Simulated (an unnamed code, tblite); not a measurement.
Cost and result up the ladder for Cd(vinyl)2 (C4H6Cd) (11 atoms). Total charge 0; singlet. Geometry: PBE0-D4/def2-SVP.

```xyz
11

Cd    0.113    0.363   -0.305
C     0.739   -1.045   -1.725
C     1.410   -2.168   -1.431
H     0.511   -0.878   -2.788
H     1.693   -2.444   -0.408
H     1.717   -2.884   -2.206
C    -0.521    1.752    1.130
C    -1.589    1.585    1.923
H     0.045    2.686    1.265
H    -2.231    0.697    1.881
H    -1.888    2.338    2.665
```

The unnamed code on 4 threads of Arm Neoverse V1 on a shared host; xTB runs through tblite. Times are rough, summed over both states, and most runs start from the orbitals of an earlier one. PBE0-D4/def2-TZVP serves as the yardstick here, not as an exact answer. The other state is a doublet.

In the def2 sets Cd takes a core potential; there is no spin–orbit coupling. The xTB rows come from tblite.

Raw xTB energies of ions are shifted by several eV.

| level | functions | vertical IE (eV) | difference from PBE0-D4/def2-TZVP (eV) |
| --- | --- | --- | --- |
| GFN2-xTB | 26 | 11.79 | 2.87 |
| PBE-D4/def2-TZVP | 200 | 8.68 | -0.24 |
| r2SCAN-D4/def2-TZVP | 200 | 8.72 | -0.21 |
| GFN1-xTB | 32 | 12.59 | 3.67 |
| PBE0-D4/def2-TZVP | 200 | 8.92 | 0.00 |

(1) Estimate how long each takes.

## Answers

(1) PBE-D4/def2-TZVP 5.3 s; PBE0-D4/def2-TZVP 10 s; r2SCAN-D4/def2-TZVP 12 s. On shared hardware such times vary by a factor of up to 3.
